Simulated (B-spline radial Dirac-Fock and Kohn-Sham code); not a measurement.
**U⁵¹⁺: scattering cross sections and density moments**

System: uranium as U⁵¹⁺ in the configuration [Kr] 4d5.

Method: Dirac-Fock densities. Computed with a radial finite-basis atomic code.

```
Sum of ⟨r⟩                          : 6.995 bohr
Sum of ⟨r²⟩                         : 1.847 bohr²
Sum of ⟨1/r⟩                        : 690.35 per bohr
Langevin diamagnetic susceptibility : -1.46 × 10⁻⁶ cm³/mol
Lamb shielding (α²/3)Σ⟨1/r⟩         : 12250 ppm
```

Coherent scattering is the Thomson cross section weighted by f₀², without anomalous dispersion; incoherent scattering is Klein-Nishina weighted by S. The Lamb formula is the non-relativistic shielding expression. Electron correlation is left out. A dash stands where the photon energy is too low for the approximation behind that column; near and below the binding energies the other columns are rough too.

| hν (keV) | coherent (b) | incoherent (b) | incoherent per electron (b) |
| --- | --- | --- | --- |
| 2 | 1109 | – | – |
| 5 | 1061 | – | – |
| 8.0478 | 980.3 | – | – |
| 20 | 604.0 | 5.324 | 0.130 |
| 30 | 405.1 | 7.928 | 0.193 |
| 50 | 217.9 | 11.09 | 0.270 |
| 100 | 77.54 | 13.89 | 0.339 |
| 200 | 24.29 | 13.97 | 0.341 |
